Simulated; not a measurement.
The numbers below are computed, except where a source is named.
All-electron atom: Pa III in [Rn] 5f0.5 6d1 7p1.5 (fractional occupations, a model configuration). Code: a radial shooting solver on a logarithmic mesh with Libxc functionals. Model: Dirac Kohn-Sham, PBEsol, spin-unpolarised, spherical densities, point nucleus; open shells are shared between the two j in proportion to 2j + 1.

Spin-orbit splittings of the eigenvalues, e(l+1/2) - e(l-1/2), with zeta = 2 splitting/(2l+1) and mean radii in bohr:

shell  occ.  splitting (eV)  zeta (eV)  <r> j=l-1/2  <r> j=l+1/2
2p        6            3626       2417      0.04661      0.05670
3p        6           832.9      555.3       0.1406       0.1588
3d       10           169.9      67.96       0.1370       0.1424
4p        6           216.0      144.0       0.3243       0.3606
4d       10           39.83      15.93       0.3579       0.3689
4f       14           10.27      2.934       0.3596       0.3651
5p        6           50.56      33.70       0.7106       0.7892
5d       10           7.516      3.006       0.8865       0.9142
5f      0.5          0.8611     0.2460        1.379        1.407
6p        6           9.158      6.106        1.635        1.835
6d        1          0.8711     0.3484        2.481        2.568
7p      1.5           1.536      1.024        3.885        4.268

Cost: the calculation behind this took 0.26 s (wall time) on one thread (processor not recorded).
